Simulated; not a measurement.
Ideal-gas functions of CH3GaOS (`[OH][GaH][CH]=S`) at 600 K and 1 bar, from a frequency run at PBE0-D4/def2-TZVP.

Molar mass 132.82 g/mol, point group Cs (symmetry number 1), electronic degeneracy 1, moments of inertia 28.312, 316.726, 345.026 u Å². Harmonic wavenumbers (cm⁻¹, unscaled): 27, 106, 215, 386, 482, 534, 626, 696, 703, 822, 1097, 1221, 2010, 3079, 3905.

Use S(trans) = R[1.5 ln M + 2.5 ln T − 1.1517]; rotational temperatures θ = 24.2544 K / I; S(rot) = R[ln(√π/σ · √(T³/θAθBθC)) + 1.5]; for each mode x = 1.438777 ν̃/T, S = R[x/(eˣ − 1) − ln(1 − e⁻ˣ)] and H = RT x/(eˣ − 1); 1 cm⁻¹ = 0.0119627 kJ/mol; R = 8.31446 J/(mol·K).

By hand: the entropy, in J/(mol·K).

Translation 184.4. Rotation: θ = 0.8567, 0.0766, 0.0703 K, giving 119.4. Vibration, mode by mode: 31.08, 19.73, 13.91, 9.25, 7.56, 6.80, 5.68, 4.96, 4.89, 3.90, 2.32, 1.83, 0.39, 0.04, 0.01, in all 112.3. Electronic 0.0. Sum 416.1 J/(mol·K).

By hand: H − E and G − E in kJ/mol, counted from the electronic energy.

Zero-point energy ½ × 15909 × 0.0119627 = 95.2; thermal vibration 30.8; translation, rotation and pV give 4 RT = 20.0. H − E = 146.0 kJ/mol, and G − E = 146.0 − 600 × 416.1/1000 = -103.7 kJ/mol.

Vibration gives 27 % of the entropy, 50.8 J/(mol·K) of it from the modes under 150 cm⁻¹: soft modes count most, and the harmonic formula is weakest for them. The sum counts one conformer and one mirror image; others add a mixing term.

Wall times of runs on this molecule (7 atoms): PBE0-D4/def2-TZVP relaxation, 59 s; PBE0-D4/def2-TZVP vibrational analysis, 87 s. They ran on 2 threads of Intel Xeon Platinum 8488C. The hosts were shared, so the times are rough. The program was a development build.
